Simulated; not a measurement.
Reactions of CH6OSSn (`C[O][SnH2][SH]`).

Calculated with an electronic-structure code (gas phase, PBE0-D4/def2-TZVP geometries, no zero-point term in ΔE). CBS: MP2 limit from def2 TZ/QZ plus the TZ coupled-cluster correction, frozen cores. This one scheme is used for every species. DFT in def2-TZVPP. No spin–orbit coupling; open shells (•) take unrestricted orbitals. Elements past krypton have def2 core potentials. For Se, Sn outer-core shells are correlated without core-valence functions, which leaves a few kJ/mol of doubt a bond. Scalar relativity is left out up to krypton. Each species was taken in one conformer, which may not be the lowest.

```csv
reaction,CCSD(T)/CBS(def2) (kcal/mol)
`C[O][SnH2][SH]` + `C[SeH]` → `C[O][SnH2][Se]C` + H₂S,-4.5
`C[O][SnH2][SH]` + CH₃OH → `C[O][SnH2][O]C` + H₂S,9.3
`C[O][SnH2][SH]` + HCl → `[SH][SnH2][Cl]` + CH₃OH,-16.4
`C[O][SnH2][SH]` + `[SiH3]`• → `C[O][SnH][SH]`• + SiH₄,-18.4
`C[O][SnH2][SH]` + PH₃ → `[PH2][SnH2][SH]` + CH₃OH,-3.4
`C[O][SnH2][SH]` + H₂S → `[SH][SnH2][SH]` + CH₃OH,?
`C[O][SnH2][SH]` + `ClB(Cl)[SeH]` → `C[Se]B(Cl)Cl` + `[OH][SnH2][SH]`,-15.0
`C[O][SnH2][SH]` + CH₃NH₂ → `C[NH][SnH2][O]C` + H₂S,?
`C[O][SnH2][SH]` + `[SiH3]S` → `S[SiH2][SnH2][SH]` + CH₃OH,?
`C[O][SnH2][SH]` + H₂ → `C[O][SnH3]` + H₂S,13.1
```

Task: Fill in the missing values. (Best estimate.)

Result: the program gave: `C[O][SnH2][SH]` + H₂S → `[SH][SnH2][SH]` + CH₃OH: -9.1 kcal/mol; `C[O][SnH2][SH]` + CH₃NH₂ → `C[NH][SnH2][O]C` + H₂S: +15.8 kcal/mol; `C[O][SnH2][SH]` + `[SiH3]S` → `S[SiH2][SnH2][SH]` + CH₃OH: -2.4 kcal/mol.

Largest T1 diagnostic: 0.018, for `C[O][SnH][SH]`•.

Wall-clock times of runs on species here (2 to 14 atoms): PBE0-D4/def2-TZVPP single point (23 runs), 0.05 to 11 s each on 2 to 4 threads, plus one NVIDIA H100 GPU for 2 of the runs; PBE0-D4/def2-TZVP vibrational analysis (20 runs), 0.15 s to 2.8 min each on 2 to 4 threads. They ran on various AMD EPYC, Arm Neoverse and Intel Xeon processors (where recorded). Some hosts and some GPUs were shared with other jobs. The program was a development build.
